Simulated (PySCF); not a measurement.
Electronic absorption of C4HF3O

Species: C4HF3O.
SMILES: `FC(F)(C#CC=O)F`

Level of theory: PySCF, TDDFT CAM-B3LYP/def2-SVPD, vertical, gas phase, core orbitals frozen in the response. Isolated species at its PBE0-D3(BJ)/def2-SVP geometry, gas phase.

```
state  E (eV)  E (kJ/mol)  λ (nm)       f  symmetry  main configurations (H = HOMO, L = LUMO)
   S1    3.79         366   326.8  0.0002         –                                 H→L (96%)
   S2    5.00         482   248.1  0.0000         –                               H-2→L (97%)
   S3    5.80         560   213.7   0.105        A′                H-1→L (75%), H-2→L+1 (20%)
   S4    6.69         646   185.2  0.0001         –                             H-1→L+1 (92%)
   S5    7.23         698   171.4  0.0021        A′                               H→L+1 (95%)
   S6    8.38         809   147.9   0.441        A′   H-2→L+1 (32%), H→L+2 (28%), H-1→L (12%)
   S7    8.43         813   147.1   0.252        A′   H→L+2 (46%), H-2→L+1 (18%), H→L+3 (15%)
   S8    8.81         850   140.7  0.0018         –   H-8→L (57%), H-2→L+4 (20%), H→L+4 (12%)
   S9    8.87         856   139.7   0.026        A′                             H-2→L+2 (84%)
  S10    8.91         859   139.2   0.043        A″                 H-1→L+2 (78%), H→L+4 (8%)
```

Triplets, Tamm–Dancoff:

| state | E (eV) | λ (nm) | main configurations (H = HOMO, L = LUMO) |
| --- | --- | --- | --- |
| T1 | 3.18 | 390.2 | H→L (94%) |
| T2 | 4.09 | 302.8 | H-1→L (91%) |
| T3 | 4.65 | 266.8 | H-2→L (92%) |
| T4 | 5.48 | 226.0 | H-2→L+1 (84%) |

The lowest singlet comes at 327 nm (366 kJ/mol) in the ultraviolet; it is dark (f under 0.0005); its leading configuration is HOMO→LUMO (96%). The strongest level in the table is S6 at 8.38 eV (148 nm, f = 0.441). Löwdin shares by element: HOMO oxygen 68%, carbon 22% or more, hydrogen 8%; LUMO carbon 62% or more, oxygen 27%. The oscillator strengths of these states sum to 0.872; summed over the whole spectrum of an exact calculation they would give the number of electrons, 60 (Thomas–Reiche–Kuhn). Orbital energies (eV): HOMO-3 -14.13, HOMO-2 -11.14, HOMO-1 -11.09, HOMO -10.34, LUMO -1.80, LUMO+1 0.32, LUMO+2 1.03. Weighted by f, the mean energy of these states is 8.12 eV. No computed singlet lies in the visible range (380 to 750 nm); the lowest, at 327 nm, stands 0.53 eV above its violet end (3.26 eV); a Tamm–Dancoff triplet lies at 390 nm, without intensity as long as spin–orbit coupling is left out. All these states lie below the vertical ionisation energy of 11.24 eV (ΔSCF). Symmetry labels in Cs follow from the direction of the transition dipole and are given only for states with f of 0.002 or more. Singlets were solved by full linear response, triplets in the Tamm–Dancoff approximation.

The TDDFT CAM-B3LYP/def2-SVPD run behind this (9 atoms in its input) took 4.2 min (wall time) on one thread of Arm Neoverse N1, with a peak memory of 0.95 GiB. The host was shared with other jobs, which can slow a run.
